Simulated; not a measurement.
Calculated with an electronic-structure code (gas phase, PBE0-D4/def2-TZVP geometries, no zero-point term in ΔE). CCSD(T)/CBS adds triple-zeta CCSD(T) − MP2 to the extrapolated MP2 energy (def2 sets, frozen cores). DFT in def2-TZVPP. B3LYP here is the variant with VWN-RPA as its local correlation; programs differ in this. HSE06 is defined as in plane-wave codes. For Se outer-core shells are correlated without core-valence functions, which leaves a few kJ/mol of doubt a bond. Scalar relativity is left out up to krypton. Each species was taken in one conformer, which may not be the lowest.

`BOC[SiH3]` + `NC[SeH]` → `NC[Se][SiH3]` + `BOC`  (ligand exchange at the Si–C bond)

```tsv
level	ΔE (kJ/mol)	difference from CCSD(T)/CBS
LDA (SPW92)	-86.3	3.3
revPBE-D4	-88.8	0.8
BLYP-D4	-84.1	5.5
r2SCAN-D4	-90.1	-0.5
B97M-V	-87.9	1.7
PBE0-D4	-91.3	-1.7
B3LYP-D4	-86.6	3.0
r2SCANh-D4	-91.1	-1.5
r2SCAN0-D4	-92.4	-2.8
BHLYP-D4	-90.6	-1.0
CAM-B3LYP-D4	-83.3	6.3
ωB97X-V	-86.6	3.0
B2PLYP	-86.1	3.5
PBE-QIDH	-93.1	-3.5
PBE	-85.5	4.1
revPBE	-83.7	5.9
BLYP	-78.1	11.5
r2SCAN	-89.6	0.0
PBE0	-88.7	0.9
r2SCANh	-90.4	-0.8
r2SCAN0	-91.7	-2.1
HSE06	-88.8	0.8
CAM-B3LYP	-80.6	9.0
LC-ωPBE	-86.0	3.6
RPA@PBE/def2-TZVPP	-82.4	7.2
HF/def2-SVP	-90.3	-0.7
MP2/def2-SVP	-95.6	-6.0
CCSD/def2-SVP	-88.8	0.8
CCSD(T)/def2-SVP	-89.3	0.3
HF/def2-TZVPP	-86.3	3.3
MP2/def2-TZVPP	-94.0	-4.4
SCS-MP2/def2-TZVPP	-90.0	-0.4
CCSD/def2-TZVPP	-85.9	3.7
CCSD(T)/def2-TZVPP	-87.0	2.6
HF/def2-QZVPP	-85.0	4.6
MP2/def2-QZVPP	-95.0	-5.4
SCS-MP2/def2-QZVPP	-90.7	-1.1
HF/CBS(def2)	-84.8	4.8
MP2/CBS(def2)	-96.6	-7.0
CCSD/CBS(def2)	-88.5	1.1
CCSD(T)/CBS	-89.6	0
```

Largest T1 diagnostic among the species: 0.014.

From BLYP to BHLYP (50 % exact exchange), in def2-TZVPP and without D4, ΔE moves by −7.1 kJ/mol. Leaving LDA and LC-ωPBE aside and taking each functional with its dispersion term where it has one, the values spread over 9.8 kJ/mol, from PBE-QIDH to CAM-B3LYP-D4. The D4 term adds −4.9 kJ/mol with B3LYP and −2.5 kJ/mol with PBE0; it sums over pairs of atoms, weighted by their polarisabilities, and B3LYP, whose exchange is more repulsive, gets the larger term.

CCSD(T)/CBS has its own doubt, a few kJ/mol and more with outer-core shells, so smaller differences from it don't rank the levels.

Wall-clock times of runs on species here (8 to 11 atoms): revPBE-D4/def2-TZVPP single point (4 runs), 0.75 to 2.8 s each; LC-wPBE/def2-TZVPP single point (4 runs), 0.95 to 3.5 s each; CCSD(T)/def2-SVP single point (4 runs), 0.65 to 7 s each; r2SCAN0-D4/def2-TZVPP single point (4 runs), 1.7 to 6.5 s each; MP2/def2-QZVPP single point (4 runs), 5 to 30 s each; PBE0-D4/def2-TZVP vibrational analysis (4 runs), 28 s to 2.8 min each. They ran on 2 to 4 threads of Arm Neoverse V1 or Arm Neoverse V2. The hosts were shared, so the times are rough. The program was a development build.
